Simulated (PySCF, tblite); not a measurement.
Isomers of C4H8N2PSi (doublet state). Calculated harmonic vibrations of the isolated species, GFN2-xTB (tblite), most abundant isotopes, no scaling. Errors from tens to a few hundred cm⁻¹ against measured bands are possible. Modes of hydrogen on phosphorus can be 10 to 20 % off. One conformer each. Open shells enter through the occupations alone, without spin polarisation, and single modes of such species can be off by tens of per cent.

Electronic energies: B3LYP/pcH-1 single points on the GFN2-xTB geometries (PySCF, gas phase).

```json
{"SMILES": "C=NC1=[C]C[Si@]1(N)P", "electronic energy, lowest = 0 (kcal/mol)": "26.6"}
{"SMILES": "[H]/[C]=N/C1=CC[Si@@]1(N)P", "electronic energy, lowest = 0 (kcal/mol)": "15.7"}
{"SMILES": "C=NC1=CC[Si@]1([NH])P", "electronic energy, lowest = 0 (kcal/mol)": "36.2"}
{"SMILES": "C=NC1=CC[Si@]1(N)[PH]", "electronic energy, lowest = 0 (kcal/mol)": "0.0"}
```

Q: How do GFN2-xTB zero-point energies change the relative energies?

A: 
```
                    SMILES  ZPE (kcal/mol)  of it from modes above 1550 cm⁻¹  electronic (kcal/mol)  with ZPE, lowest = 0 (kcal/mol)  lowest mode (cm⁻¹)  rings
     C=NC1=CC[Si@]1(N)[PH]            70.1                              39.4                    0.0                              0.0                  59      1
[H]/[C]=N/C1=CC[Si@@]1(N)P            68.1                              36.7                   15.7                             13.7                  61      1
      C=NC1=[C]C[Si@]1(N)P            68.1                              38.4                   26.6                             24.5                  55      1
     C=NC1=CC[Si@]1([NH])P            67.9                              38.0                   36.2                             34.0                  54      1
```

The zero-point energies span 2.2 kcal/mol, from `C=NC1=CC[Si@]1([NH])P` to `C=NC1=CC[Si@]1(N)[PH]`. The order is unchanged.

Q: And how do the electronic energies of GFN2-xTB itself compare?

A: `C=NC1=CC[Si@]1(N)[PH]` 0.0; `[H]/[C]=N/C1=CC[Si@@]1(N)P` 18.9; `C=NC1=[C]C[Si@]1(N)P` 35.7; `C=NC1=CC[Si@]1([NH])P` 9.4 kcal/mol, lowest = 0. Against the energies above, taken from the same isomer `C=NC1=CC[Si@]1(N)[PH]`, the largest difference is 26.8 kcal/mol.

Q: What do entropy and thermal enthalpy add at 298.15 K and 1 bar (rigid rotor, harmonic oscillator, one conformer each)?

A: 
```
                    SMILES  point group  symmetry number  S (cal/(mol K))  H − H(0) (kcal/mol)  ZPE + H − H(0) − TS (kcal/mol)
     C=NC1=CC[Si@]1(N)[PH]           C1                1            103.2                 7.46                            46.8
[H]/[C]=N/C1=CC[Si@@]1(N)P           C1                1            106.2                 7.76                            44.2
      C=NC1=[C]C[Si@]1(N)P           C1                1            108.2                 7.89                            43.7
     C=NC1=CC[Si@]1([NH])P           C1                1            105.9                 7.68                            44.0
```

S holds R ln(2S + 1) for the spin.

Wall-clock times with 16 atoms in the input: PySCF (4 runs), 1.9 to 2.6 min each. They ran on one thread of Arm Neoverse V1 or Arm Neoverse V2. The times give a sense of scale. The hosts were shared with other jobs, which can slow a run.
